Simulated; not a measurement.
Consider the ligand exchange at the Si–N bond: `C=C1O[Si]1(C)N` + H₂S → `C=C1O[Si]1(C)S` + NH₃.

Calculated with an electronic-structure code (gas phase, PBE0-D4/def2-TZVP geometries, no zero-point term in ΔE). CBS: MP2 limit from def2 TZ/QZ plus the TZ coupled-cluster correction, frozen cores. This one scheme is used for every species. DFT in def2-TZVPP. One conformer a species, not always the lowest.

Is it downhill or uphill in electronic energy at CCSD(T)/CBS, and by how much? (An estimate is asked.)

The calculation gave: Uphill: ΔE = +0.8 kcal/mol.

What do these levels give: PBE0-D4, ωB97X-V, HF/def2-TZVPP, CCSD/def2-TZVPP, HF/def2-QZVPP, MP2/CBS(def2)? (An estimate is asked.)

The program gave: PBE0-D4 -0.5, ωB97X-V 1.5, HF/def2-TZVPP 4.5, CCSD/def2-TZVPP 2.2, HF/def2-QZVPP 4.7, MP2/CBS(def2) -0.1 kcal/mol.

Largest T1 diagnostic among the species: 0.014.

In def2-TZVPP, CCSD(T) changes the Hartree–Fock value by −3.2 kcal/mol (the triples alone add −0.9 kcal/mol) and MP2 changes it by −4.1 kcal/mol. The D4 term adds −0.7 kcal/mol with B3LYP and −0.4 kcal/mol with PBE0; it sums over pairs of atoms, weighted by their polarisabilities, and B3LYP, whose exchange is more repulsive, gets the larger term. From PBE to PBE0 (25 % exact exchange), in def2-TZVPP and without D4, ΔE moves by +1.0 kcal/mol.

B3LYP here is the variant with VWN-RPA as its local correlation; programs differ in this.

Wall times of runs on species here (3 to 13 atoms): PBE0-D4/def2-TZVPP single point (4 runs), 0.25 to 4.1 s each; CCSD(T)/def2-TZVPP single point (4 runs), 0.3 s to 20 min each. They ran on 2 to 4 threads of various AMD EPYC and Arm Neoverse processors (where recorded). Some hosts were shared, so the times are rough. The program was a development build.
